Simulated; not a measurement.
A nudged elastic band was laid between two geometries of C2H3SSi (7 atoms, charge -1, multiplicity 1).

The calculation used RKS B3LYP-D4/def2-SVP.

```
movable images  : 9
climbing image  : yes
spring          : 5.0 eV/Å²
optimiser       : quadratic models (default)
start path      : through a guess of the saddle point
force threshold : 0.05 eV/Å
iteration limit : 60
end points      : relaxed
```

Initial state:

```xyz
7
Properties=species:S:1:pos:R:3
C 0.274 1.118 0.233
C -0.215 -0.267 0.109
Si -0.318 -1.780 -0.501
S -0.968 -3.683 -0.696
H 0.115 1.747 -0.672
H -0.246 1.659 1.055
H 1.358 1.205 0.472
```

Final state:

```xyz
7
Properties=species:S:1:pos:R:3
C 0.582 1.135 0.077
C -0.239 0.071 0.056
Si 0.376 -1.738 -0.390
S -1.327 -2.878 -0.211
H 0.260 2.158 0.327
H -1.303 0.231 0.306
H 1.651 1.021 -0.165
```

(1) Which bonds break or form, and what moves?

(2) What energy profile does the band end with?

(3) What is the geometry of the highest image?

Results:

(1) Bonds broken: C1–H6. Bonds formed: C2–H6.

(2) The forces met the threshold. The highest image is number 5 of 0 to 10, 1.53 eV above the first end and 3.05 eV above the last; the last end lies 1.52 eV below the first. Neighbouring images differ by up to 1.4 eV, so the band resolves the path poorly. A vibrational analysis at the climbing image gives one clearly imaginary mode, 1279i cm⁻¹: a first-order saddle point. The orbitals stay closed-shell, which can raise the energy where a bond breaks towards radicals; this wasn't checked here. Limits of this set-up: an anion without diffuse functions.

```json
{"image": "0", "path coordinate (Å)": "0.00", "energy (eV)": "0.00", "C1–H6 (Å)": "1.11", "C2–H6 (Å)": "2.15"}
{"image": "1", "path coordinate (Å)": "0.75", "energy (eV)": "0.09", "C1–H6 (Å)": "1.11", "C2–H6 (Å)": "2.14"}
{"image": "2", "path coordinate (Å)": "1.50", "energy (eV)": "0.48", "C1–H6 (Å)": "1.11", "C2–H6 (Å)": "2.06"}
{"image": "3", "path coordinate (Å)": "2.26", "energy (eV)": "0.91", "C1–H6 (Å)": "1.12", "C2–H6 (Å)": "1.96"}
{"image": "4", "path coordinate (Å)": "3.01", "energy (eV)": "0.92", "C1–H6 (Å)": "1.10", "C2–H6 (Å)": "1.90"}
{"image": "5", "path coordinate (Å)": "3.76", "energy (eV)": "1.53", "C1–H6 (Å)": "1.30", "C2–H6 (Å)": "1.32"}
{"image": "6", "path coordinate (Å)": "4.26", "energy (eV)": "0.25", "C1–H6 (Å)": "1.68", "C2–H6 (Å)": "1.12"}
{"image": "7", "path coordinate (Å)": "4.75", "energy (eV)": "-1.12", "C1–H6 (Å)": "1.96", "C2–H6 (Å)": "1.09"}
{"image": "8", "path coordinate (Å)": "5.25", "energy (eV)": "-1.46", "C1–H6 (Å)": "2.08", "C2–H6 (Å)": "1.10"}
{"image": "9", "path coordinate (Å)": "5.75", "energy (eV)": "-1.51", "C1–H6 (Å)": "2.10", "C2–H6 (Å)": "1.10"}
{"image": "10", "path coordinate (Å)": "6.24", "energy (eV)": "-1.52", "C1–H6 (Å)": "2.10", "C2–H6 (Å)": "1.10"}
```

(3) 
```xyz
7
Properties=species:S:1:pos:R:3
C 0.400 0.978 0.082
C -0.155 0.050 -0.785
Si 0.122 -1.763 -1.052
S -1.005 -2.508 0.532
H 0.016 2.020 0.184
H -0.718 0.387 0.365
H 1.340 0.836 0.674
```

The run took 11 min on 1 thread of Arm Neoverse V2, on a shared host, peak memory 0.15 GiB.
